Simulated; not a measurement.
Input (SVWN5/def2-TZVPD):

Input:
```yaml
crystal:
  periodic: [false, false, false]
  atoms:
    - {symbol: O, position_ang: [1.12597235, 0.31349809, -0.45928207]}
    - {symbol: B, position_ang: [0.00766325, -0.00083978, 0.02086262]}
    - {symbol: O, position_ang: [-1.16366227, -0.30936783, 0.35667418]}
    - {symbol: H, position_ang: [2.03405412, -0.00587611, -0.34018973]}
    - {symbol: H, position_ang: [-1.77085104, -0.02296707, 1.05673972]}
basis:
  gaussian:
    orbitals: def2-TZVPD
hamiltonian:
  xc: {name: SVWN5}
total_charge: 1
output: {forces: true}
```

End of the output:

```
mean field evaluation 1: about -4739.0855 eV, gradient 1.3e2 eV
mean field evaluation 2: about -4673.2322 eV, gradient 2.1e2 eV
mean field evaluation 4: about -4761.9022 eV, gradient 1.1e1 eV
mean field evaluation 8: about -4762.1463 eV, gradient 2.1e-2 eV
mean field evaluation 16: about -4762.1409 eV, gradient 5.6e-5 eV
mean field -4762.14085275 eV, -175.0054484437 hartree, gradient 4.2e-5 eV, S^2 0.000000; 0 other end points of the search recorded, 0 dependent functions left out
the calculation of the forces begins
reference -4762.14090714 eV, -175.0054504424 hartree; 11, 11 occupied and 124, 124 virtual orbitals, 635 factors
Total energy: -4762.14090714 eV, -175.0054504424 hartree
Atom 0 at     1.125972     0.313498    -0.459282 Å, force    -0.599414     0.086695     0.011745 eV/Å
Atom 1 at     0.007663    -0.000840     0.020863 Å, force    -0.010877     0.001192    -0.029610 eV/Å
Atom 2 at    -1.163662    -0.309368     0.356674 Å, force     0.462432    -0.071683    -0.384667 eV/Å
Atom 3 at     2.034054    -0.005876    -0.340190 Å, force     0.517547    -0.140673     0.032980 eV/Å
Atom 4 at    -1.770851    -0.022967     1.056740 Å, force    -0.369689     0.124470     0.369552 eV/Å
Dipole moment:     0.130547    -0.014306     0.355404 e Å
```
